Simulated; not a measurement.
Trial structure: Al(Me)(OH) (intended: SMILES [CH3][Al][OH]), positions of C2 and O6 exchanged.

```xyz
7

Al     0.6819    -0.8145     0.0621
C      0.1094    -1.6934     1.3438
H     -0.8232     1.3497    -0.1350
H     -0.4605     0.7644    -1.7558
H      0.7593     1.6547    -0.8506
O     -0.0391     0.9137    -0.7585
H     -0.2278    -2.1747     2.0939
```
Charge 0, spin multiplicity 2.

Level of theory: CAM-B3LYP/def2-TZVP, unrestricted as run.

After 38 energy evaluations the energy has fallen by 133.5 kcal/mol and it rearranges. Against the start: No longer counted as bonds: H5–O6 (1.09 → 2.78 Å). Newly counted as bonds: Al1–H5 (2.63 → 1.57 Å). The end point (C1): minimum.

Final geometry:
```xyz
7

Al     0.8888    -0.2310     0.0354
C     -0.2449    -1.1307     1.0810
H     -1.1661     0.6495    -0.1151
H     -0.5860     1.3570    -1.4191
H      1.9851    -0.1360    -1.0832
O     -0.4092     1.1518    -0.4930
H     -0.4675    -1.6607     1.9939
```

Another start of this set ends 98.0 kcal/mol lower at this level (the intended structure, SMILES [CH3][Al][OH]; Cs). At the end point <S²> = 0.76. Bonds are judged by distance (1.2 times the sum of covalent radii, 1.32 for bridging hydrogen, 1.5 where pieces are held stiffly; atoms across a flat four-ring of two O, N, S or halogen bridges, and doubly bridged s-block atoms, are not joined).
